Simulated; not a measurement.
Reactions of CH8SSiSn, SMILES `C[SiH2][SnH2][SH]`.

Gas-phase electronic energies from the program, PBE0-D4/def2-TZVP geometries. CCSD(T)/CBS adds triple-zeta CCSD(T) − MP2 to the extrapolated MP2 energy (def2 sets, frozen cores). This one scheme is used for every species. DFT in def2-TZVPP. Elements past krypton have def2 core potentials. For As, Se, Sn outer-core shells are correlated without core-valence functions, which leaves a few kJ/mol of doubt a bond. Scalar relativity is left out up to krypton. Each species was taken in one conformer, which may not be the lowest.

| reaction | CCSD/CBS(def2) (kJ/mol) | PBE0-D4 (kJ/mol) | r2SCAN-D4 (kJ/mol) | CCSD(T)/CBS(def2) (kJ/mol) |
| --- | --- | --- | --- | --- |
| `C[SiH2][SnH2][SH]` + H₂Se → `[SH][SnH2][SeH]` + `C[SiH3]` | -53 | -46 | -50 | -52 |
| `C[SiH2][SnH2][SH]` + `SS` → `C[SiH2]SS` + `[SH][SnH3]` | -29 | -29 | -33 | -30 |
| `C[SiH2][SnH2][SH]` + `[F][AlH][F]` → `C[SiH2][Al]([F])[F]` + `[SH][SnH3]` | 29 | 21 | 23 | 30 |
| `C[SiH2][SnH2][SH]` + `OC(F)F` → `C[SiH2]OC(F)F` + `[SH][SnH3]` | -54 | -40 | -53 | -51 |
| `C[SiH2][SnH2][SH]` + `N[PH][AlH2]` → `C[SiH2]N[PH][AlH2]` + `[SH][SnH3]` | -24 | -17 | -23 | -23 |
| `C[SiH2][SnH2][SH]` + `O[AsH2]` → `C[SiH2][AsH]O` + `[SH][SnH3]` | 8 | 6 | 4 | 8 |
| `C[SiH2][SnH2][SH]` + `ClCCCl` → `CC(Cl)CCl` + `[SiH3][SnH2][SH]` | 30 | 32 | 32 | 29 |
| `C[SiH2][SnH2][SH]` + `OB[SiH3]` → `C[SiH2]OB[SiH3]` + `[SH][SnH3]` | -58 | -44 | -55 | -54 |

Largest T1 diagnostic: 0.014, for `OB[SiH3]`.

Wall-clock times of runs on species here (3 to 14 atoms): PBE0-D4/def2-TZVPP single point (20 runs), 0.56 to 6 s each on 2 to 4 threads; CCSD(T)/def2-TZVPP single point (20 runs), 1.4 s to 17 min each on 2 to 4 threads, plus one NVIDIA H100 GPU for one of the runs. They ran on various AMD EPYC, Arm Neoverse and Intel Xeon processors (where recorded). Some hosts and some GPUs were shared, so the times are rough. The program was a development build.
